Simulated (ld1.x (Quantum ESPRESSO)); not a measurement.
# lutetium (Lu): TM pseudisation with PBE, scalar-relativistic reference atom.

- Element: Lu (Z = 71)
- Generator: ld1.x (Quantum ESPRESSO) 7.5
- Type: norm-conserving Troullier–Martins (Kleinman–Bylander form)
- Functional: PBE
- Relativity: scalar-relativistic
- Frozen core: [Kr] 4d10 4f14
- Valence charge: 11
- Reference configuration: 5s2 5p6 5d1 6s2 6p0
- Partial waves: 5p (bound): rc 1.55 bohr; 5d (bound): rc 3.20 bohr; 5s (bound): rc 1.50 bohr
- Local potential: the s channel
- Core correction: Bessel-smoothed model core, default radius (core density twice the valence density)

Occupied shells without a wave of their own: 6s. They enter only through the test configuration that unscreens the potential, and ld1.x also counts them in the model core charge.

Results:

* Cutoffs needed: 70 Ry and 120 Ry (the cutoffs (Ry, on a coarse ladder) from which the occupation-weighted sum of valence levels, in a spherical-Bessel basis at the reference potential, stays within 10 and 1 mRy of its value at 400 Ry)
* Ghost test: no extra level below or beside the all-electron valence levels (p, d, s, f tested) (spherical-Bessel basis up to 400 Ry, 20 bohr box)
* Largest excitation error: -2179 meV (all-electron minus pseudo) for 5s2 5p6 5d0 6s0 6p0, out of 7 test configurations

ld1.x takes every shell without a wave as core, so the model core holds the 6s electrons as well and exchange and correlation see them twice. This cancels in the reference configuration, but the file is broken for other ones, and its errors say nothing about a proper core correction.

Generation and tests took about 1.9 s on one core of a shared server CPU.
